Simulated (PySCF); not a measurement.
**Radial density of Pu⁵³⁺ (plutonium, charge +53)**

r2SCAN, [Kr] 4d5, high-spin 6S determinant. Computed with PySCF 2.14 in an even-tempered Gaussian basis (18 s from 7.2 bohr⁻², ratio 2.5; 14 p from 9.3 bohr⁻², ratio 2.5; 8 d from 9.3 bohr⁻², ratio 2.5; 4 f from 42 bohr⁻², ratio 2.7; 3 g from 62 bohr⁻², ratio 2.7), with scalar relativity by spin-free X2C-1e.

| r (bohr) | 4πr²ρ (e/bohr) | 4πr²(ρα − ρβ) |
| --- | --- | --- |
| 0.0127 | 126.3 | 0.0164 |
| 0.0213 | 129.4 | 0.1945 |
| 0.0359 | 182.5 | 1.5462 |
| 0.0604 | 150.8 | 6.6235 |
| 0.102 | 165.3 | 7.7880 |
| 0.171 | 96.62 | 0.8836 |
| 0.287 | 66.50 | 22.3834 |
| 0.483 | 9.618 | 3.8090 |
| 0.813 | 0.02943 | 0.0160 |

Densities and radii are taken from the X2C orbitals without a picture-change correction, which distorts them close to the nucleus.

Spin-orbit coupling, which splits the p, d and f shells strongly at this Z, is absent. Spin-orbit coupling is strong in this species (close to jj coupling), so the high-spin LS determinant is a model state, not a physical level.
